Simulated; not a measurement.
Mg3+, 9 electrons, occupied as [He] 2s2 2p3 3s2 (not the ground configuration). Method: scalar-relativistic Kohn-Sham, PBE, spin-polarised, spherical densities, point nucleus; open shells are filled with parallel spins first; computed with a radial shooting solver on a logarithmic mesh with Libxc functionals.

Local quantities along the radius. ELF = 1/(1 + alpha^2) is the electron localisation function; alpha = (tau - tau_W)/tau_unif compares the Pauli kinetic energy density with that of the uniform gas (summed over spins). tau is taken from the large components.

```
   r/bohr * ELF (the largest magnitude, 1, reaches the edge; | marks zero)
 0.007483 |                                                      *
 0.009437 |                                                      *
   0.0119 |                                                      *
  0.01501 |                                                      *
  0.01908 |                                                      *
  0.02406 |                                                      *
  0.03035 |                                                      *
  0.03827 |                                                      *
  0.04826 |                                                      *
  0.06135 |                                                      *
  0.07737 |                                                      *
  0.09758 |                                                     *
   0.1231 |                                                  *
   0.1552 |                                     *
   0.1957 |               *
   0.2488 |         *
   0.3138 |                    *
   0.3957 |                                        *
    0.499 |                                               *
   0.6293 |                                               *
   0.7936 |                                    *
    1.009 |       *
    1.272 |    *
    1.605 |                                  *
    2.024 |                                                     *
    2.552 |                                                      *
    3.218 |                                                      *
    4.091 |                                                      *
     5.16 |                                                      *
```

On this mesh the ELF has minima near r = 0.25, 1.1 bohr, which separate the shells, and maxima near 0.56 (0.89).

The calculation behind this took 0.09 s of wall time on one thread (processor not recorded).
